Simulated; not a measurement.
The polonium ion Po3+, configuration [Hg] 6p1. All-electron calculation, non-relativistic Kohn-Sham, PBE, spin-polarised, spherical densities, point nucleus; open shells are filled with parallel spins first (spin-orbit coupling, left out, can overturn this in heavy ions); relativity is left out, which matters for an element this heavy. Program: a radial shooting solver on a logarithmic mesh with Libxc functionals. Some entries of the table are withheld. Estimate them.

orbital,occ.,eigenvalue (eV),r(max) (bohr),<r^2> (bohr^2)
1s up,1,-83105.08,0.01196,0.0004336
1s down,1,-83105.06,0.01196,0.0004336
2s up,1,-14111.63,0.06488,0.006709
2s down,1,-14111.63,0.06488,0.006709
2p up,3,-13604.12,0.05027,0.004940
2p down,3,-13604.10,0.05027,0.004940
3s up,1,-3425.757,0.1765,0.04108
3s down,1,-3425.746,0.1765,0.04108
3p up,3,-3182.886,0.1657,0.03767
3p down,3,-3182.872,0.1657,0.03767
3d up,5,-2729.507,0.1298,0.02880
3d down,5,-2729.494,0.1298,0.02880
4s up,1,-803.2651,0.3901,0.1920
4s down,1,-803.2433,0.3901,0.1920
4p up,3,-695.4856,0.3881,0.1951
4p down,3,-695.4619,0.3881,0.1951
4d up,5,-496.0534,0.3781,0.2002
4d down,5,-496.0282,0.3781,0.2002
4f up,7,-224.3461,0.3304,0.2093
4f down,7,-224.3187,0.3304,0.2093
5s up,1,-165.2799,0.8380,0.9096
5s down,1,-165.2119,0.8381,0.9092
5p up,3,-127.8629,0.8767,1.036
5p down,3,-127.7862,0.8768,1.034
5d up,5,-65.9108,0.9904,1.510
5d down,5,-65.7503,0.9901,1.499
6s up,1,-38.9255,1.947,5.094
6s down,1,-38.0350,1.937,5.079
6p up,1,-29.9532,2.189,(1)
6p down,0,-29.0205,2.182,(2)
7s up,0,-15.7108,4.224,21.10
5f up,0,-13.5238,2.273,9.707
5f down,0,-12.7646,2.234,9.874

Answer. 
(1) 6p up <r^2> (bohr^2): 6.581
(2) 6p down <r^2> (bohr^2): 6.612

The calculation behind this needed 0.36 s (wall time) on one thread (processor not recorded).
